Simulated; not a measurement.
The same path of ClGeH3O (6 atoms, charge 0, multiplicity 1) was run twice with different band settings. Lost on the way: Ge1–Cl2, Ge1–H3. Made: Cl2–H3.

Method: RKS PBE-D4/def2-SVP.

Relaxed end points:

```xyz
6
Properties=species:S:1:pos:R:3
Ge 0.273 -0.062 -0.017
Cl 0.461 0.095 2.154
H 1.669 0.087 -0.652
O -0.656 1.331 -0.644
H -1.562 1.347 -0.282
H -0.449 -1.407 -0.290
```

```xyz
6
Properties=species:S:1:pos:R:3
Ge -0.165 -0.373 -0.983
Cl 1.412 -0.107 1.516
H 2.382 0.493 0.892
O -0.976 1.258 -0.908
H -1.732 1.260 -0.291
H -1.185 -1.138 0.044
```

Common settings: movable images 7; climbing image yes; spring 5.0 eV/Å²; optimiser quadratic models (default); start path through a guess of the saddle point; iteration limit 60; end points relaxed.

| run | force threshold |
| --- | --- |
| 1 | 0.05 eV/Å |
| 2 | 0.2 eV/Å |

(1) What does each run give, and how far can it be trusted?

Results:

(1) Run 1: converged after 14 iterations, highest image 1.946 eV above the first end. A vibrational analysis at the climbing image gives one clearly imaginary mode, 761i cm⁻¹: a first-order saddle point.
Run 2: converged after 12 iterations, highest image 1.947 eV above the first end. The threshold of 0.2 eV/Å is loose, so the images may lie well off the minimum-energy path. Another band between the same ends (7 images) ends at a top of the same energy, where a vibrational analysis finds 1 clearly imaginary mode.
The orbitals stay closed-shell, which can raise the energy where a bond breaks towards radicals; this wasn't checked here.

Wall times: PBE-D4/def2-SVP relaxation (2 runs, 6 atoms), 18 to 39 s each; PBE-D4/def2-SVP vibrational analysis, 43 s; PBE-D4/def2-SVP path search (2 runs, 6 atoms), 2.6 to 3 min each. They ran on one thread of Arm Neoverse V1. Launch command: `dft run input.yaml --threads 1 --pin off --max-ram 2048MiB --backend cpu --events-out ev --progress --plain --runs-dir out`. The times give a sense of scale, and aren't a controlled comparison. The hosts were shared with other jobs. The program was a development build.
